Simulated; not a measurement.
Reactions of `C[B](C)[GeH3]`.

Calculated with an electronic-structure code (gas phase, PBE0-D4/def2-TZVP geometries, no zero-point term in ΔE). CCSD(T)/CBS is the MP2 limit (def2-TZVPP, def2-QZVPP) plus CCSD(T) − MP2 in def2-TZVPP, frozen cores. This one scheme is used for every species. Triplets are unrestricted, without spin–orbit coupling. For Ge, Se outer-core shells are correlated without core-valence functions, which leaves a few kJ/mol of doubt a bond. Scalar relativity is left out up to krypton. One conformer a species, not always the lowest.

(1) Order these by ΔE at CCSD(T)/CBS, lowest first. (An estimate is asked.)
A. `C[B](C)[GeH3]` + `O=CO[SiH2]F` → `F[SiH2][O][GeH3]` + `CB(C)C=O`
B. `C[B](C)[GeH3]` + `N[SiH](F)Cl` → `F[SiH](Cl)[GeH3]` + `CB(C)N`
C. `C[B](C)[GeH3]` → `B[CH2][GeH2][CH3]`
D. `C[B](C)[GeH3]` → `C[BH][GeH3]` + `[CH2]` (triplet)
E. `C[B](C)[GeH3]` + `NBF` → `CNBF` + `C[BH][GeH3]`
F. `C[B](C)[GeH3]` → `CC[BH][GeH3]`
G. `C[B](C)[GeH3]` + H₂Se → `C[B]([GeH3])[SeH]` + CH₄

Largest T1 diagnostic: 0.015, for `O=CO[SiH2]F`.

Results:

(1) G (-23.3 kcal/mol), B (-17.3 kcal/mol), A (-6.3 kcal/mol), C (+1.7 kcal/mol), F (+14.2 kcal/mol), E (+20.6 kcal/mol), D (+116.6 kcal/mol).

Wall-clock times of runs on species here (3 to 13 atoms): PBE0-D4/def2-TZVPP single point (16 runs), 0.25 to 8 s each; PBE0-D4/def2-TZVP vibrational analysis (13 runs), 1.7 s to 4.7 min each. They ran on 2 to 4 threads of various AMD EPYC, Arm Neoverse and Intel Xeon processors (where recorded). Some hosts were shared, so the times are rough. The program was a development build.
